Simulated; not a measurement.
`[I][Al]1[CH2][AlH]1` + H₂ → `[CH2]1[AlH][AlH]1` + HI at 600 K and 1 bar (hydrogenolysis of the Al–I bond).

Program: an electronic-structure code. Geometries: PBE0-D4/def2-TZVP. ΔE: electronic, gas phase. CBS: MP2 limit from def2 TZ/QZ plus the TZ coupled-cluster correction, frozen cores. This one scheme is used for every species. def2 core potentials past Kr. For I outer-core shells are correlated without core-valence functions, which leaves a few kJ/mol of doubt a bond.

| species | CCSD(T)/CBS energy (Eh) | H − E (kJ/mol) | S (J/(mol·K)) |
| --- | --- | --- | --- |
| `[I][Al]1[CH2][AlH]1` | -821.33231 | 136.8 | 433.2 |
| H₂ | -1.17544 | 43.9 | 150.8 |
| `[CH2]1[AlH][AlH]1` | -524.41301 | 143.5 | 372.0 |
| HI | -298.03592 | 31.6 | 227.0 |

H − E and S are ideal-gas, rigid-rotor, harmonic terms from PBE0-D4/def2-TZVP, for one conformer and one mirror image of each species. For small species the MP2-based limit differs from directly extrapolated CCSD(T) by up to some mEh (0.8 for H₂); such offsets cancel only in part. 1 Eh = 2625.50 kJ/mol, R = 8.31446 J/(mol·K).

Task: By hand: ΔE, ΔH, ΔS and ΔG.

Result: ΔE = (-524.41301) + (-298.03592) − (-821.33231) − (-1.17544) = 0.05882 Eh = 154.4 kJ/mol. Δ(H − E) = 143.5 + 31.6 − 136.8 − 43.9 = -5.6, so ΔH = 148.8 kJ/mol. ΔS = 372.0 + 227.0 − 433.2 − 150.8 = 15.0 J/(mol·K). ΔG = 148.8 − 600 × (15.0)/1000 = 139.8 kJ/mol.

Task: By hand: the equilibrium constant, and the temperature at which ΔG would vanish if ΔH and ΔS stayed fixed.

Result: log₁₀ K = −ΔG/(RT ln 10) = -12.2. ΔG = 0 at ΔH/ΔS = 9920 K, far beyond where these terms or the molecules hold.

ΔH outweighs TΔS. A doubt of 5 kJ/mol in ΔE shifts log₁₀ K by 0.4 here. Other conformers and mirror images would add mixing entropy, several J/(mol·K) or more a flexible species. These are equilibria of isolated gas molecules and say nothing of rates. Largest T1 diagnostic: 0.014 (customary marks: 0.02 for closed shells, 0.045 for open ones).

Wall times of runs on species here (2 to 7 atoms): PBE0-D4/def2-TZVP relaxation (4 runs), 0.15 to 54 s each; PBE0-D4/def2-TZVP vibrational analysis (4 runs), 0.15 s to 2.8 min each. They ran on 2 threads of Arm Neoverse V1 (where recorded). Some hosts were shared, and the program was a development build.
